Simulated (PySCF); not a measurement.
Members of one series of related molecules.

All values: B3LYP/def2-SVPD (PySCF) at PBE0-D3(BJ)/def2-SVP geometries, gas phase, one conformer each. Core orbitals are frozen in the response; Δα² is half the sum of the squared differences of the principal polarisabilities.

**Question.** Rank by HOMO energy, lowest first.
A. `CC(C)(C)N1BNBNB1`
B. `B1NBNBN1B`
C. `FC(F)(F)CN1BNBNB1`
D. `C=CN1BNBNB1`

**Answer.** B (-8.30 eV), C (-7.97 eV), A (-7.32 eV), D (-6.44 eV).

**Question.** Rank by HOMO–LUMO gap, lowest first.
A. `N1(C(C)=O)BNBNB1`
B. `C=CN1BNBNB1`
C. `CCN1BNBNB1`
D. `FC(F)(F)CN1BNBNB1`
E. `B1NBN(C2CCC2)BN1`

**Answer.** B (5.78 eV), A (6.22 eV), E (7.19 eV), C (7.38 eV), D (7.65 eV).

**Question.** Rank by mean static polarisability, lowest first.
A. `CC(C)(C)N1BNBNB1`
B. `CC(=O)N1BNBNB1`
C. `BN1BNBNB1`
D. `N1BNBN(B1)C1CCC1`

**Answer.** C (11.22 Å³), B (13.05 Å³), D (15.91 Å³), A (16.36 Å³).

All values together:

```json
{"SMILES": "CC(=O)N1BNBNB1", "formula": "C2H8B3N3O", "μ (D)": "3.41", "HOMO (eV)": "-7.34", "LUMO (eV)": "-1.12", "α (Å³)": "13.05", "Δα (Å³)": "7.00", "electrons": "64", "α per electron (Å³)": "0.204", "ΔSCF removal energy (eV)": "9.62"}
{"SMILES": "CCN1BNBNB1", "formula": "C2H10B3N3", "μ (D)": "0.14", "HOMO (eV)": "-7.37", "LUMO (eV)": "0.01", "α (Å³)": "12.92", "Δα (Å³)": "5.33", "electrons": "58", "α per electron (Å³)": "0.223", "ΔSCF removal energy (eV)": "9.36"}
{"SMILES": "CC(C)(C)N1BNBNB1", "formula": "C4H14B3N3", "μ (D)": "0.33", "HOMO (eV)": "-7.32", "LUMO (eV)": "0.06", "α (Å³)": "16.36", "Δα (Å³)": "5.70", "electrons": "74", "α per electron (Å³)": "0.221", "ΔSCF removal energy (eV)": "9.18"}
{"SMILES": "BN1BNBNB1", "formula": "B4H7N3", "μ (D)": "2.01", "HOMO (eV)": "-8.30", "LUMO (eV)": "-1.19", "α (Å³)": "11.22", "Δα (Å³)": "5.97", "electrons": "48", "α per electron (Å³)": "0.234", "ΔSCF removal energy (eV)": "10.49"}
{"SMILES": "FC(F)(F)CN1BNBNB1", "formula": "C2H7B3F3N3", "μ (D)": "2.30", "HOMO (eV)": "-7.97", "LUMO (eV)": "-0.32", "α (Å³)": "12.93", "Δα (Å³)": "5.31", "electrons": "82", "α per electron (Å³)": "0.158", "ΔSCF removal energy (eV)": "–"}
{"SMILES": "C=CN1BNBNB1", "formula": "C2H8B3N3", "μ (D)": "1.08", "HOMO (eV)": "-6.44", "LUMO (eV)": "-0.66", "α (Å³)": "13.16", "Δα (Å³)": "8.46", "electrons": "56", "α per electron (Å³)": "0.235", "ΔSCF removal energy (eV)": "8.54"}
{"SMILES": "B1NBN(C2CCC2)BN1", "formula": "C4H12B3N3", "μ (D)": "0.08", "HOMO (eV)": "-7.20", "LUMO (eV)": "-0.01", "α (Å³)": "15.91", "Δα (Å³)": "6.55", "electrons": "72", "α per electron (Å³)": "0.221", "ΔSCF removal energy (eV)": "9.06"}
```

Conformers: `[CH3:1][C:2](=[O:3])[N:4]1[BH:5][NH:6][BH:7][NH:8][BH:9]1` with C1–C2–N4–B5 169°; `[CH3:1][CH2:2][N:3]1[BH:4][NH:5][BH:6][NH:7][BH:8]1` with C1–C2–N3–B4 89°; `[F:1][C:2]([F:3])([F:4])[CH2:5][N:6]1[BH:7][NH:8][BH:9][NH:10][BH:11]1` with C2–C5–N6–B7 89°; `[CH2:1]=[CH:2][N:3]1[BH:4][NH:5][BH:6][NH:7][BH:8]1` with C1–C2–N3–B4 -171°; `[BH:1]1[NH:2][BH:3][N:4]([CH:5]2[CH2:6][CH2:7][CH2:8]2)[BH:9][NH:10]1` with B3–N4–C5–C6 126°, N10–B1–N2–B3 0°, B1–N2–B3–N4 0°, N2–B3–N4–C5 180°, N4–C5–C6–C7 145°.

A dash marks a removal energy that wasn't run or isn't settled.

**Question.** By how much does the ΔSCF value exceed −ε(HOMO) over the species that have both?

**Answer.** By 1.86 to 2.28 eV, 2.05 eV on average, over 6 species.

Time and hardware: 7 timed runs behind this (TDDFT B3LYP/def2-SVPD; inputs of 14 to 24 atoms) took 68 s to 13 min of wall time each (median 3.2 min), on one thread of various Arm Neoverse processors. The hosts were shared, so the times are rough.
